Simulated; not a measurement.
Input:

Input:
```yaml
crystal:
  periodic: [false, false, false]
  atoms:
    - {symbol: C, position_ang: [-1.55014401, 0.01612694, -0.03329130]}
    - {symbol: Se, position_ang: [0.44456922, -0.00462508, 0.00954768]}
    - {symbol: H, position_ang: [-1.92706299, -0.59608292, -0.85700175]}
    - {symbol: H, position_ang: [-1.92491067, 1.03442984, -0.16736923]}
    - {symbol: H, position_ang: [-1.96251570, -0.37785583, 0.89949748]}
basis:
  gaussian:
    orbitals: cc-pVTZ
total_charge: -1
magnetization: {spin_polarized: false}
correlation: {method: ccsd_t, electrons: outside_noble_gas}
```

Q: Which total energy does the run end on?

A: -2439.91143 Eh (CCSD(T)/cc-pVTZ). The basis has 115 functions.
